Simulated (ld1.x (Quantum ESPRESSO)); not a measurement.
zirconium PAW: all-electron and pseudo phase curves

- Element: zirconium
- Generator: ld1.x (Quantum ESPRESSO) 7.5
- Type: PAW
- Functional: PBE
- Relativity: fully relativistic
- Frozen core: [Ar] 3d10
- Valence charge: 12
- Reference configuration: 4s2 4p6 4d2 5s1 5p0 (charge +1)
- Partial waves: 4s (bound): rcut 1.65, rcutus 2.20 bohr; 5s (bound): rcut 1.65, rcutus 2.20 bohr; 4p (bound): rcut 2.00, rcutus 2.50 bohr; 5p (bound, empty): rcut 2.00, rcutus 2.50 bohr; 4d (bound): rcut 2.20, rcutus 2.95 bohr; 4d channel at 1.75 Ry: rcut 2.20, rcutus 2.95 bohr
- Local potential: all-electron potential smoothed inside 2.10 bohr (lloc = -1)
- Core correction: Bessel-smoothed model core, default radius (core density twice the valence density)
- Augmentation charge: BESSEL, radius 1.65 bohr

Open shells are filled in proportion to 2j + 1 (rel_dist='average').

The phase is arctan(r·u′/u) with u = r·R(r), unwrapped; energies in Ry, scanned from -6 to 5 Ry. A pole is an energy at which the radial function vanishes at the test radius. The pseudo phase is shifted by a multiple of π to meet the all-electron one at the reference energy, and phase errors are pseudo minus all-electron; the curves can meet again beyond the range given. Levels narrower than the energy grid can be missing from the lists of poles.

```tsv
channel	radius (bohr)	reference energy (Ry)	poles, all-electron	poles, pseudo	unbroken range about the reference energy with phases within 0.05 rad	phase error 1 Ry above the reference energy (rad)
s	3.21	-0.73	-4.48, 0.76	-4.48, 0.77	below 3.0	+0.000
p1/2	3.21	-0.47	-2.93, 1.60	-2.93, -0.69, 0.69	-0.6 to -0.3	-0.185
p3/2	3.21	-0.46	-2.80, 1.70	-2.80, -0.91, 0.98	-0.7 to -0.2	-0.120
d3/2	3.21	-0.74	-0.46, 3.40	-0.46, 3.32	below 4.7	-0.004
d5/2	3.21	-0.73	-0.44, 3.42	-0.44, 3.34	below 4.7	-0.004
```

The ghost test of this file was not conclusive.

Phases in the p3/2 channel:

```
E (Ry)  all-electron  pseudo
 -6.00         1.431   4.574
 -5.48         1.423   4.566
 -4.96         1.413   4.556
 -4.44         1.401   4.544
 -3.92         1.383   4.527
 -3.40         1.353   4.499
 -2.88         0.522   3.691
 -2.36        -1.783   1.366
 -1.84        -1.845   1.311
 -1.32        -1.934   1.244
 -0.80        -2.136  -2.215
 -0.28        -2.919  -2.947
  0.24        -4.193  -4.327
  0.76        -4.528  -4.646
  1.28        -4.652  -4.786
  1.80        -4.724  -4.918
  2.32        -4.782  -5.160
  2.84        -4.842  -6.099
  3.36        -4.929  -7.293
  3.88        -5.114  -7.578
  4.40        -5.897  -7.685
  4.92        -7.299  -7.742
```

Cost: the run behind this took 3 s (wall time) on one thread (processor not recorded).
